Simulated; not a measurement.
cis-NiI2(py)2 (C10H10I2N2Ni). Charge 0, multiplicity 1. Geometry PBE-D4/def2-SVP; atoms count from 1.

Cartesian coordinates in Å:
```
C -0.8921 -1.4529 -0.1348
C -2.2162 -1.6963 -0.5108
C -3.2491 -1.3634 0.3777
C -2.9075 -0.8059 1.6188
C -1.5595 -0.6180 1.9381
C 0.6439 1.5690 -0.1515
C 0.7102 2.4459 -1.2380
C 1.6246 2.1848 -2.2691
C 2.4462 1.0527 -2.1614
C 2.3434 0.2360 -1.0314
I 3.7114 -0.2701 2.0252
I 1.0304 -2.1427 3.5028
N -0.5641 -0.9289 1.0705
N 1.4487 0.4846 -0.0422
Ni 1.2754 -0.6448 1.4860
H -0.0553 -1.6875 -0.8088
H -2.4255 -2.1436 -1.4932
H -4.3015 -1.5390 0.1088
H -3.6767 -0.5260 2.3529
H -1.2424 -0.2309 2.9170
H -0.0692 1.7329 0.6696
H 0.0472 3.3230 -1.2657
H 1.6976 2.8538 -3.1396
H 3.1801 0.8001 -2.9404
H 3.0002 -0.6327 -0.8803
```

In the def2 sets I takes a core potential; there is no spin–orbit coupling. Single mean-field runs in def2-TZVP are fitted with def2-universal-jkfit. The restricted singlet is unstable towards broken spin symmetry in Hartree–Fock (as tested in another run); at PBE0-D4/def2-TZVP this wasn't settled. Another isomer (singlet) lies 0.51 eV lower at PBE0-D4/def2-TZVP; other spin states weren't run for this one.

(1) Estimate the Mulliken populations from the PBE0/def2-TZVP orbitals of the program.

(2) And the Mayer bond orders between heavy atoms (over 0.3)?

Results:

(1) 
```
atom  charge (e)  d electrons
  C1       -0.01            –
  C2       -0.09            –
  C3       -0.12            –
  C4       -0.08            –
  C5       -0.04            –
  C6       -0.01            –
  C7       -0.09            –
  C8       -0.12            –
  C9       -0.08            –
 C10       -0.04            –
 I11       -0.38            –
 I12       -0.38            –
 N13       -0.04            –
 N14       -0.04            –
Ni15       -0.01         8.81
 H16        0.15            –
 H17        0.15            –
 H18        0.15            –
 H19        0.15            –
 H20        0.19            –
 H21        0.15            –
 H22        0.15            –
 H23        0.15            –
 H24        0.15            –
 H25        0.19            –
```
Mulliken values depend strongly on the basis.

(2) I11–Ni15 0.89 (2.52 Å); I12–Ni15 0.89 (2.52 Å); N13–Ni15 0.58 (1.91 Å); N14–Ni15 0.58 (1.91 Å); C1–C2 1.43 (1.40 Å); C1–N13 1.34 (1.35 Å); C2–C3 1.43 (1.40 Å); C3–C4 1.43 (1.40 Å); C4–C5 1.42 (1.40 Å); C5–N13 1.33 (1.36 Å); C6–C7 1.43 (1.40 Å); C6–N14 1.34 (1.35 Å); C7–C8 1.43 (1.40 Å); C8–C9 1.43 (1.40 Å); C9–C10 1.42 (1.40 Å); C10–N14 1.33 (1.36 Å).
